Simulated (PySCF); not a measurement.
C7H15, charge +1, singlet, geometry from GFN2-xTB (a state made from the parent by changing its charge); PySCF with MP2/STO-3G.

The PySCF input:
```python
from pyscf import gto, scf, mp

mol = gto.M(
    atom='''
C     2.93156522   -0.83185398    1.01251503
C     2.26884879   -0.23197949   -0.22489469
C     1.25953278    0.76974812    0.00572995
C     0.10591442    0.97337014   -0.80886193
C    -0.86202049    0.07167935    0.05920992
C    -2.28172790    0.22066413   -0.50761965
C    -3.22209799   -0.67730605    0.28378155
H     2.23150466   -1.48014098    1.53368996
H     3.26479907   -0.05936472    1.70019209
H     3.79191162   -1.42769989    0.72414742
H     1.95620691   -0.99491178   -0.94376323
H     3.04338467    0.36171671   -0.75153622
H     1.35630032    1.36849555    0.90753640
H    -0.28779027    1.98725508   -0.80767628
H     0.16535363    0.56456679   -1.81506205
H    -0.86628763    0.38496040    1.10352167
H    -0.55349450   -0.97140043    0.00011014
H    -2.60603454    1.25815471   -0.42992019
H    -2.28933410   -0.06544629   -1.55940417
H    -3.25016264   -0.39503852    1.33289034
H    -4.22584045   -0.57545062   -0.12235013
H    -2.93060553   -1.72162958    0.20846343
''',
    basis='sto-3g',
    charge=1,
    verbose=4,
)

mf = scf.RHF(mol)
mf.kernel()

pt = mp.MP2(mf, frozen=7)
pt.kernel()
print('E(MP2) = %.10f' % pt.e_tot)
```

Q: Predict the main parts of the log of this PySCF run.

A: 
```
PySCF version 2.14.0

[INPUT] verbose = 4
[INPUT] num. atoms = 22
[INPUT] num. electrons = 56
[INPUT] charge = 1
[INPUT] spin (= nelec alpha-beta = 2S) = 0
[INPUT] symmetry False subgroup None
[INPUT] Mole.unit = angstrom
[INPUT] Symbol           X                Y                Z      unit          X                Y                Z       unit  Magmom
[...]
nuclear repulsion = 308.049875172972
number of shells = 36
number of NR pGTOs = 150
number of NR cGTOs = 50
basis = sto-3g
ecp = {}

******** <class 'pyscf.scf.hf.RHF'> ********
method = RHF
initial guess = minao
damping factor = 0
level_shift factor = 0
DIIS = <class 'pyscf.scf.diis.CDIIS'>
diis_start_cycle = 1
diis_space = 8
diis_damp = 0
SCF conv_tol = 1e-09
SCF conv_tol_grad = None
SCF max_cycles = 50
direct_scf = True
direct_scf_tol = 1e-13
Set gradient conv threshold to 3.16228e-05
Initial guess from minao.
init E= -271.851301807091
[...]
cycle= 1 E= -270.283791334044  delta_E= 1.57  |g|= 0.407  |ddm|= 5.27
[...]
cycle= 2 E= -270.347344300832  delta_E= -0.0636  |g|= 0.0999  |ddm|= 0.702
[...]
cycle= 3 E= -270.352031291589  delta_E= -0.00469  |g|= 0.0348  |ddm|= 0.181
[...]
cycle= 4 E= -270.352601419876  delta_E= -0.00057  |g|= 0.00667  |ddm|= 0.067
[...]
cycle= 5 E= -270.352637788918  delta_E= -3.64e-05  |g|= 0.003  |ddm|= 0.0139
[...]
cycle= 6 E= -270.352644929345  delta_E= -7.14e-06  |g|= 0.000414  |ddm|= 0.00857
[...]
cycle= 7 E= -270.352645086989  delta_E= -1.58e-07  |g|= 0.000166  |ddm|= 0.00105
[...]
cycle= 8 E= -270.352645113544  delta_E= -2.66e-08  |g|= 5.37e-05  |ddm|= 0.000444
[...]
cycle= 9 E= -270.352645117614  delta_E= -4.07e-09  |g|= 1.44e-05  |ddm|= 0.000196
[...]
cycle= 10 E= -270.352645117895  delta_E= -2.82e-10  |g|= 3.98e-06  |ddm|= 5.17e-05
[...]
Extra cycle  E= -270.352645117911  delta_E= -1.53e-11  |g|= 1.99e-06  |ddm|= 7.31e-06
converged SCF energy = -270.352645117911

******** <class 'pyscf.mp.mp2.RMP2'> ********
nocc = 21, nmo = 43
frozen orbitals 7
E(RMP2) = -270.713500369299  E_corr = -0.360855251387725
E(SCS-RMP2) = -270.74730887775  E_corr = -0.394663759839096
E_corr(same-spin) = -0.0442644713378927
E_corr(oppo-spin) = -0.316590780049832
E(MP2) = -270.7135003693
```
